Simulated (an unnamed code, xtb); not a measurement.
# C5H9GeN: which of two isomers lies lower

We compare X, `[CH3][GeH2][n]1cccc1`, a singlet, with Y, `N#C[C@@H]1CC[CH2][GeH2]1`, a singlet. Both are isolated molecules in the gas phase, relaxed with PBE0-D3(BJ)/def2-SVP; each stands in its lowest conformer found.

Quicker runs give these differences E(Y) − E(X): GFN2-xTB +1.131 eV; HF/STO-3G −0.445 eV (at GFN2-xTB geometries); r2SCAN-D4/def2-SVP +0.521 eV (at GFN2-xTB geometries).

Question: Which of the two would you expect CCSD(T)/def2-SVP + ΔMP2/def2-TZVPP electronic energies to favour?

Answer: Structure X; the calculation gives E(Y) − E(X) = +0.213 eV.

How the difference moves with the method:

```csv
level,geometry,E(Y) − E(X) (eV),departure from the last row (eV),"job, with rough time for the two"
GFN2-xTB,GFN2-xTB,+1.131,+0.918,optimisation
HF/STO-3G,GFN2-xTB,−0.445,−0.658,"single point, 0.62 s"
r2SCAN-D4/def2-SVP,GFN2-xTB,+0.521,+0.308,"single point, 6.3 s"
PBE0-D3(BJ)/def2-SVP,PBE0-D3(BJ)/def2-SVP,+0.478,+0.265,"optimisation, 54 s"
HF/def2-SVP,PBE0-D3(BJ)/def2-SVP,+0.243,+0.030,part of the CCSD(T) run
MP2/def2-SVP,PBE0-D3(BJ)/def2-SVP,+0.231,+0.018,part of the CCSD(T) run
CCSD(T)/def2-SVP,PBE0-D3(BJ)/def2-SVP,+0.160,−0.054,single point
CCSD(T)/def2-SVP + ΔMP2/def2-TZVPP,PBE0-D3(BJ)/def2-SVP,+0.213,,"single point, 2.5 min"
```

As drawn, Y has 1 C≡N, 4 C–C, 1 C–Ge in place of 1 Ge–N, 2 C∷N, 3 C∷C (∷ is an aromatic bond). Structure X has a 5-membered ring (with an aromatic ring), Y a 5-membered ring.

HF/STO-3G puts the two in the other order. The largest departure from CCSD(T)/def2-SVP + ΔMP2/def2-TZVPP is that of GFN2-xTB, 0.918 eV. The last row adds to CCSD(T) the change of the MP2 difference between the two basis sets, here +0.054 eV.

With thermal terms from frequencies at re-optimised GFN2-xTB minima (ideal gas, soft modes damped towards free rotors, one conformer each, 298.15 K, 1 atm): the zero-point term adds +0.062 eV; ΔH is +0.257 and ΔG +0.310 eV.

The correlated steps freeze 15 core orbitals; the filled d shell of Ge is correlated, in a basis made for valence electrons. Mirror images aren't counted in ΔG. Run with the unnamed code, xtb 6.7.1; the last row on 4 threads of Arm Neoverse V1 on a shared host.
